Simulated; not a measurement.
Start from `OC(O)C[SiH3]` and change one atom or group to get `CC(O)O`.

PBE0-D4/def2-TZVP geometries, multiplicity 1. Each molecule was computed in one conformer, which needn't be the lowest.

```tsv
property	`OC(O)C[SiH3]`
HOMO–LUMO gap (B3LYP/def2-TZVPP) / eV	8.37
HOMO–LUMO gap (PBE/def2-TZVPP) / eV	6.39
LUMO energy (PBE0/def2-TZVPP) / eV	0.65
HOMO energy (PBE0/def2-TZVPP) / eV	-8.25
HOMO energy (B3LYP/def2-TZVPP) / eV	-8.01
size of the dipole moment (B3LYP/def2-TZVPP) / D	0.54
```

**Question.** What does the change do to each property? (Estimate.)

**Answer.** The program gave:
| property | `CC(O)O` | shift |
| --- | --- | --- |
| HOMO–LUMO gap (B3LYP/def2-TZVPP) / eV | 8.58 | 0.21 |
| HOMO–LUMO gap (PBE/def2-TZVPP) / eV | 6.64 | 0.25 |
| LUMO energy (PBE0/def2-TZVPP) / eV | 1.09 | 0.44 |
| HOMO energy (PBE0/def2-TZVPP) / eV | -8.13 | 0.12 |
| HOMO energy (B3LYP/def2-TZVPP) / eV | -7.89 | 0.12 |
| size of the dipole moment (B3LYP/def2-TZVPP) / D | 0.19 | -0.35 |

With PBE0 the HOMO rises by 0.12 eV and the LUMO rises by 0.44 eV, so the gap widens by about 0.32 eV. PBE moves the HOMO by 0.16 eV and ωB97M-V by 0.07 eV. The zero-point energy changes by -40.1 kJ/mol with -9 modes. Dipoles are sizes alone; their direction can turn.

B3LYP here is the variant with VWN-RPA as its local correlation; programs differ in this.

Positive LUMOs are unbound, so they and the gaps depend on the basis.

Wall-clock times of runs on species here (10 to 13 atoms): PBE0-D4/def2-TZVPP single point (2 runs), 3.2 to 5.5 s each; B97M-V/def2-TZVPP single point (2 runs), 10 to 12 s each; PBE0-D4/def2-TZVP relaxation (2 runs), 18 to 31 s each; PBE0-D4/def2-TZVP vibrational analysis (2 runs), 2 to 3.5 min each. They ran on 2 to 4 threads of Arm Neoverse V1 (where recorded). Some hosts were shared with other jobs. The program was a development build.
